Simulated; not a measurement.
# Two structures, one formula

The two ends of one reaction step of C3H11BS, singlet (PBE0-D4/def2-TZVP).

A:

```json
{"atom": "B1", "x (Å)": "-0.0522", "y (Å)": "-1.1317", "z (Å)": "-0.4065"}
{"atom": "C2", "x (Å)": "-0.0802", "y (Å)": "2.5268", "z (Å)": "0.1647"}
{"atom": "C3", "x (Å)": "-1.4403", "y (Å)": "-1.3700", "z (Å)": "0.2824"}
{"atom": "C4", "x (Å)": "1.2660", "y (Å)": "-1.0171", "z (Å)": "0.4317"}
{"atom": "H5", "x (Å)": "-0.3572", "y (Å)": "1.9585", "z (Å)": "-0.7229"}
{"atom": "S6", "x (Å)": "-0.0580", "y (Å)": "-1.0256", "z (Å)": "-2.2004"}
{"atom": "H7", "x (Å)": "-0.3102", "y (Å)": "3.5806", "z (Å)": "0.0090"}
{"atom": "H8", "x (Å)": "-0.6398", "y (Å)": "2.1586", "z (Å)": "1.0245"}
{"atom": "H9", "x (Å)": "0.9874", "y (Å)": "2.4117", "z (Å)": "0.3512"}
{"atom": "H10", "x (Å)": "-1.7116", "y (Å)": "-0.4664", "z (Å)": "0.8419"}
{"atom": "H11", "x (Å)": "-1.3708", "y (Å)": "-2.1698", "z (Å)": "1.0272"}
{"atom": "H12", "x (Å)": "-2.2631", "y (Å)": "-1.5984", "z (Å)": "-0.3971"}
{"atom": "H13", "x (Å)": "2.1089", "y (Å)": "-0.5645", "z (Å)": "-0.0934"}
{"atom": "H14", "x (Å)": "1.1006", "y (Å)": "-0.4723", "z (Å)": "1.3659"}
{"atom": "H15", "x (Å)": "1.5712", "y (Å)": "-2.0302", "z (Å)": "0.7248"}
{"atom": "H16", "x (Å)": "1.2495", "y (Å)": "-0.7901", "z (Å)": "-2.4028"}
```

B:

B1  (-0.045, -0.037, 0.400)
C2  (0.008, 1.536, 0.277)
C3  (-1.446, -0.752, 0.520)
C4  (1.257, -0.821, 0.822)
H5  (-0.660, 0.338, -2.746)
S6  (0.250, -0.574, -2.372)
H7  (-0.813, 1.970, -0.299)
H8  (-0.094, 1.933, 1.298)
H9  (0.956, 1.925, -0.104)
H10  (-1.749, -0.683, 1.575)
H11  (-1.423, -1.818, 0.280)
H12  (-2.244, -0.275, -0.055)
H13  (2.185, -0.386, 0.443)
H14  (1.320, -0.764, 1.919)
H15  (1.234, -1.885, 0.573)
H16  (1.263, 0.291, -2.532)
(Å)

Basis: def2-TZVPP; cores frozen in the correlated methods. B3LYP uses VWN-RPA correlation.

(1) Which structure is lower at CCSD(T), and by how much? (An estimate is asked for; the value comes from the calculation.)

The T1 diagnostic stays at or below 0.011.

Answers

(1) The calculation gives: A, by 21.30 kcal/mol (electronic energy, against the other). By their contacts, A is a complex of C₂H₇BS ([CH3][B]([CH3])[SH]) + CH₄ and B is a complex of C₃H₉B ([CH3][B]([CH3])[CH3]) + H₂S.

All methods give the same order:

| method | E(B) − E(A) (kcal/mol) |
| --- | --- |
| SPW92 | 19.47 |
| PBE-D4 | 22.10 |
| BLYP-D4 | 21.82 |
| r2SCAN-D4 | 22.23 |
| B97M-V | 22.73 |
| PBE0-D4 | 21.87 |
| B3LYP-D4 | 21.82 |
| r2SCAN0-D4 | 21.99 |
| BHLYP-D4 | 21.72 |
| CAM-B3LYP-D4 | 21.48 |
| wB97X-V | 21.37 |
| wB97M-V | 20.72 |
| B2PLYP | 22.88 |
| PBE-QIDH | 22.09 |
| RPA on PBE | 20.96 |
| HF | 23.94 |
| MP2 | 21.89 |
| CCSD | 21.21 |
| CCSD(T) | 21.30 |

Labels in which every atom is bracketed show which atoms are joined, not bond orders.

For scale, one of the runs: CCSD(T)/def2-TZVPP, 320 basis functions, launched by `dft run in.yaml --threads 8 --pin off --events-out ev --progress --plain --max-ram 19148MiB`. Hardware: 8 CPU threads of an Arm Neoverse V2, shared host. Wall time 3.5 min; peak host memory 13 GiB.
